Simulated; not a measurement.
Values are calculated unless marked as measured or tabulated.
Correlation energies from several functionals, in hartree. Species: Gd3+ [Xe] 4f7; Rn [Rn]; Og [Rn] 5f14 6d10 7s2 7p6. Level of theory: non-relativistic Kohn-Sham, LDA (Slater exchange, Perdew-Wang correlation), spin-polarised, spherical densities, point nucleus (a radial shooting solver on a logarithmic mesh with Libxc functionals). Every spin shell is full or empty, so the densities are truly spherical. Functionals are evaluated on that one density, not self-consistently.

functional	Gd3+	Rn	Og
PW92	-6.1720	-8.9914	-12.886
VWN5	-6.1984	-9.0269	-12.934
PZ	-6.1647	-9.0017	-12.908
Wigner	-3.2272	-4.6460	-6.4051
PBE	-3.5186	-5.3221	-7.8570
PBEsol	-3.9618	-5.9519	-8.7228
LYP	-3.2253	-4.6689	-6.5815
P86	-3.9711	-5.9812	-8.7833
AM05	-5.7849	-8.4808	-12.236
TPSS	-3.5197	-5.3197	-7.8512
revTPSS	-3.5534	-5.3654	-7.9058
r2SCAN	-3.5630	-5.3677	-7.9142
B95	-4.3614	-6.6063	-9.8551

Cost: 3 timed runs behind this needed 0.18 to 0.25 s of wall time each, on one thread (processor not recorded).
